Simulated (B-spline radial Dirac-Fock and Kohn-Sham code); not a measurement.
**The free americium atom: differential elastic cross section for electrons at 112 keV**

Calculated with a B-spline atomic structure program, using relativistic (Dirac) partial waves in the static field of the Dirac-Fock atom with Furness-McCarthy exchange, without polarisation or absorption potentials.

```csv
θ (°),dσ/dΩ (a₀²/sr),Sherman function
0,1410,0.000
0.5,580,0.000
1,207,0.000
2,43.2,0.000
4,5.74,0.000
8,0.635,0.000
12,0.168,0.000
16,0.0625,0.002
24,0.0147,0.015
32,0.00535,0.039
45,0.00171,0.063
60,0.000746,0.002
75,0.000432,-0.147
90,0.000290,-0.322
105,0.000214,-0.467
120,0.000170,-0.539
135,0.000144,-0.516
150,0.000128,-0.403
165,0.000120,-0.220
180,0.000118,0.000
```

The total elastic cross section is 1.03 a₀², the first transport cross section 0.00606 a₀² and the second, weighted with (3/2) sin²θ, 0.0128 a₀². The mean deflection is ⟨1 − cos θ⟩ = 0.00590, and 0.11 % of the collisions scatter beyond 90°.
